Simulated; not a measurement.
Consider the redistribution: `C=N[SiH2]N1BC1` + `C[SiH2]O` → `C=N[SiH2][SiH2]O` + `CN1BC1`.

Program: an electronic-structure code. Geometries: PBE0-D4/def2-TZVP. ΔE: electronic, gas phase. CCSD(T)/CBS adds triple-zeta CCSD(T) − MP2 to the extrapolated MP2 energy (def2 sets, frozen cores). This one scheme is used for every species. Functionals use def2-TZVPP. B3LYP here is the variant with VWN-RPA as its local correlation; programs differ in this. Each species was taken in one conformer, which may not be the lowest.

`C=N[SiH2]N1BC1`:

```xyz
13

C     0.286    2.479    0.341
N    -0.204    2.033   -0.727
Si   -0.477    0.375   -1.136
N    -0.002   -0.728    0.099
B     0.469   -1.251    1.262
C    -0.029   -2.230    0.191
H     0.409    3.559    0.482
H     0.616    1.851    1.181
H    -1.927    0.207   -1.399
H     0.296    0.079   -2.366
H     0.929   -0.946    2.309
H    -1.021   -2.677    0.238
H     0.656   -2.751   -0.475
```

`C[SiH2]O`:

Z-matrix (Å, degrees):
```
C
Si 1 1.863
H 1 1.093 2 111.0
H 1 1.094 2 110.2 3 119.8
H 1 1.093 2 111.5 3 -120.7
O 2 1.652 1 112.6 3 57.7
H 2 1.492 1 108.9 3 -179.5
H 2 1.483 1 110.6 3 -59.4
H 6 0.957 2 117.7 1 68.6
```

`C=N[SiH2][SiH2]O`:

Cartesian coordinates in Å:
```
C 1.847 0.619 1.230
N 0.678 0.178 1.081
Si -0.582 0.935 0.122
Si -1.111 -0.862 -1.296
O -0.789 -2.203 -0.386
H 2.205 1.571 0.808
H 2.584 0.052 1.811
H -0.120 2.192 -0.544
H -1.693 1.264 1.055
H -2.535 -0.899 -1.721
H -0.270 -0.822 -2.526
H -0.214 -2.025 0.366
```

`CN1BC1`:

Cartesian coordinates in Å:
```
C 0.444 1.018 0.842
N 0.015 -0.162 0.178
B -0.297 -1.455 0.012
C -0.425 -0.461 -1.187
H 1.334 1.436 0.359
H -0.339 1.783 0.821
H 0.685 0.792 1.883
H -0.366 -2.509 0.546
H 0.337 -0.399 -1.966
H -1.387 -0.043 -1.489
```

| level | ΔE (kJ/mol) | difference from CCSD(T)/CBS |
| --- | --- | --- |
| PBE-D4 | 120.3 | -31.2 |
| r2SCAN-D4 | 144.2 | -7.3 |
| PBE0-D4 | 130.9 | -20.6 |
| ωB97X-V | 142.8 | -8.7 |
| ωB97M-V | 152.7 | 1.2 |
| B2PLYP | 149.5 | -2.0 |
| B3LYP | 141.6 | -9.9 |
| HF/def2-TZVPP | 166.0 | 14.5 |
| MP2/def2-TZVPP | 159.3 | 7.8 |
| SCS-MP2/def2-TZVPP | 157.3 | 5.8 |
| CCSD/def2-TZVPP | 152.1 | 0.6 |
| CCSD(T)/def2-TZVPP | 149.5 | -2.0 |
| MP2/def2-QZVPP | 161.0 | 9.5 |
| HF/CBS(def2) | 168.0 | 16.5 |
| MP2/CBS(def2) | 161.2 | 9.7 |
| CCSD/CBS(def2) | 154.1 | 2.6 |
| CCSD(T)/CBS | 151.5 | 0 |

Largest T1 diagnostic among the species: 0.014.

From PBE to PBE0 (25 % exact exchange), in def2-TZVPP and without D4, ΔE moves by +10.7 kJ/mol. In def2-TZVPP, CCSD(T) changes the Hartree–Fock value by −16.5 kJ/mol (the triples alone add −2.6 kJ/mol) and MP2 changes it by −6.7 kJ/mol.

CCSD(T)/CBS has its own doubt, a few kJ/mol and more with outer-core shells, so smaller differences from it don't rank the levels.

Wall times of runs on species here (9 to 13 atoms): PBE-D4/def2-TZVPP single point (4 runs), 2.3 to 4.2 s each on 2 to 4 threads; r2SCAN-D4/def2-TZVPP single point (4 runs), 4 to 7.5 s each on 2 to 4 threads; B97M-V/def2-TZVPP single point (3 runs), 8 to 19 s each on 2 to 4 threads; CCSD(T)/def2-QZVPP single point, 12 s on one NVIDIA H100 GPU, with 2 threads; PBE0-D4/def2-TZVP relaxation (4 runs), 12 to 84 s each on 2 to 4 threads; CCSD(T)/def2-TZVPP single point (4 runs), 56 s to 6.5 min each on 2 to 4 threads. They ran on various Arm Neoverse and Intel Xeon processors (where recorded). Some hosts and some GPUs were shared with other jobs. The program was a development build.
